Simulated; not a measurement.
Reaction (substitution at a C–N bond): `FC/N=C/Cl` + `[SH][SnH2][Cl]` → `FC[S][SnH2][Cl]` + `N=CCl`

Gas-phase electronic energies from the program, PBE0-D4/def2-TZVP geometries. CCSD(T)/CBS is the MP2 limit (def2-TZVPP, def2-QZVPP) plus CCSD(T) − MP2 in def2-TZVPP, frozen cores. This one scheme is used for every species. Functionals use def2-TZVPP. B3LYP here is the variant with VWN-RPA as its local correlation; programs differ in this. Elements past krypton have def2 core potentials. For Sn outer-core shells are correlated without core-valence functions, which leaves a few kJ/mol of doubt a bond. Each species was taken in one conformer, which may not be the lowest.

| level | ΔE (kJ/mol) | difference from CCSD(T)/CBS |
| --- | --- | --- |
| PBE-D4 | 14.3 | 0.7 |
| r2SCAN-D4 | 18.1 | 4.5 |
| PBE0-D4 | 17.7 | 4.1 |
| B3LYP-D4 | 16.5 | 2.9 |
| ωB97M-V | 16.3 | 2.7 |
| r2SCAN | 18.8 | 5.2 |
| B3LYP | 21.9 | 8.3 |
| HF/def2-TZVPP | 29.9 | 16.3 |
| MP2/def2-TZVPP | 16.3 | 2.7 |
| CCSD/def2-TZVPP | 20.4 | 6.8 |
| CCSD(T)/def2-TZVPP | 18.2 | 4.6 |
| HF/def2-QZVPP | 29.5 | 15.9 |
| MP2/def2-QZVPP | 13.5 | -0.1 |
| SCS-MP2/def2-QZVPP | 15.3 | 1.7 |
| HF/CBS(def2) | 29.5 | 15.9 |
| MP2/CBS(def2) | 11.6 | -2.0 |
| CCSD(T)/CBS | 13.6 | 0 |

Largest T1 diagnostic among the species: 0.012.

In def2-TZVPP, CCSD(T) changes the Hartree–Fock value by −11.6 kJ/mol (the triples alone add −2.2 kJ/mol) and MP2 changes it by −13.6 kJ/mol. The D4 term adds −5.4 kJ/mol with B3LYP and −2.9 kJ/mol with PBE0; it sums over pairs of atoms, weighted by their polarisabilities, and B3LYP, whose exchange is more repulsive, gets the larger term. From PBE to PBE0 (25 % exact exchange), in def2-TZVPP and without D4, ΔE moves by +3.1 kJ/mol.

CCSD(T)/CBS has its own doubt, a few kJ/mol and more with outer-core shells, so smaller differences from it don't rank the levels.

Wall times of runs on species here (5 to 9 atoms): PBE-D4/def2-TZVPP single point (4 runs), 1.1 to 4.9 s each; r2SCAN-D4/def2-TZVPP single point (4 runs), 2.4 to 11 s each; MP2/def2-QZVPP single point (3 runs), 10 to 37 s each; CCSD(T)/def2-TZVPP single point (4 runs), 8 s to 8 min each. They ran on 2 to 4 threads of Arm Neoverse N1 or Arm Neoverse V1 (where recorded). Some hosts were shared, so the times are rough. The program was a development build.
